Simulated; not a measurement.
All-electron atom: Mg IV in 1s1.75 2s2 2p5 3p0.25 (fractional occupations, a model configuration). Method: Dirac Kohn-Sham, PBEsol, spin-unpolarised, spherical densities, finite nucleus; open shells are shared between the two j in proportion to 2j + 1; Fermi nuclear charge, rms radius 3.057 fm; computed with a radial shooting solver on a logarithmic mesh with Libxc functionals.

Normalised radial functions P(r) = r R(r) (large component), r in bohr:

r,1s1/2,2p1/2,3p3/2
0.01374,0.9465,0.0108,0.0036
0.01747,1.1496,0.0169,0.0056
0.02221,1.3796,0.0264,0.0088
0.02824,1.6305,0.0409,0.0138
0.0359,1.8901,0.0630,0.0212
0.04527,2.1302,0.0945,0.0320
0.05755,2.3389,0.1419,0.0481
0.07316,2.4705,0.2093,0.0710
0.093,2.4851,0.3021,0.1025
0.1182,2.3507,0.4244,0.1437
0.1503,2.0581,0.5766,0.1942
0.1895,1.6507,0.7464,0.2491
0.241,1.1666,0.9295,0.3046
0.3063,0.7092,1.0927,0.3459
0.3894,0.3569,1.1983,0.3543
0.495,0.1416,1.2098,0.3093
0.6293,0.0418,1.1084,0.1953
0.8,0.0085,0.9058,0.0102
1.009,0.0012,0.6543,-0.2184
1.283,0.0001,0.3966,-0.4623
1.63,0.0000,0.1960,-0.6496
2.073,0.0000,0.0749,-0.7138
2.635,0.0000,0.0207,-0.6273
3.35,0.0000,0.0038,-0.4306
4.224,0.0000,0.0004,-0.2265
5.37,0.0000,0.0000,-0.0812
6.827,0.0000,0.0000,-0.0185

1s1/2: eigenvalue -1344.9 eV, 0 radial nodes, <r> = 0.130 bohr, 90 % of the charge inside 0.232 bohr. 2p1/2: eigenvalue -103.02 eV, 0 radial nodes, <r> = 0.621 bohr, 90 % of the charge inside 1.04 bohr. 3p3/2: eigenvalue -26.293 eV, 1 radial node at r = 0.809 bohr, <r> = 2.32 bohr, 90 % of the charge inside 3.48 bohr.

Run time: the run behind this took 0.07 s of wall time on one thread (processor not recorded).
